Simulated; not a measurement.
Initial-state core-level shifts of neutral protactinium when its valence configuration changes from [Rn] 5f2 6d1 7s2. All-electron calculation, Dirac Kohn-Sham, PBE, spin-unpolarised, spherical densities, finite nucleus; open shells fill j = l - 1/2 first; Fermi nuclear charge, rms radius 5.6995 fm. Program: a radial shooting solver on a logarithmic mesh with Libxc functionals. Shifts are changes of the shell-averaged eigenvalues in eV (positive: less bound); the change of the density at the nucleus, which sets a Mossbauer isomer shift, is in e/bohr^3, on a base of 5.723e+06.

valence                  2s      3p      5p      5d  density at nucleus
5f2 6d3              +1.620  +1.586  +1.601  +1.641              -273.2
5f1 6d2 7s2          -4.227  -4.570  -4.318  -4.043              +114.1
5f1 6d1 7s2 7p1      -6.613  -6.940  -6.665  -6.397              +173.7
5f3 7s2              +3.243  +3.492  +3.371  +3.185               -87.8
5f1.5 6d1 7s2 7p0.5  -3.154  -3.306  -3.193  -3.073               +81.4
5f2 6d1.5 7s1.5      +0.492  +0.482  +0.484  +0.495               -75.5
5f2 6d1 7s1 7p1      -0.977  -0.974  -0.976  -0.976              -117.4
5f2.5 6d0.5 7s2      +1.803  +1.940  +1.865  +1.760               -48.6
5f2 6d2 7s1          +0.927  +0.909  +0.914  +0.934              -145.8

Cost: 10 timed runs behind this needed 0.2 to 0.3 s of wall time each (median 0.22 s), on one thread (processor not recorded).
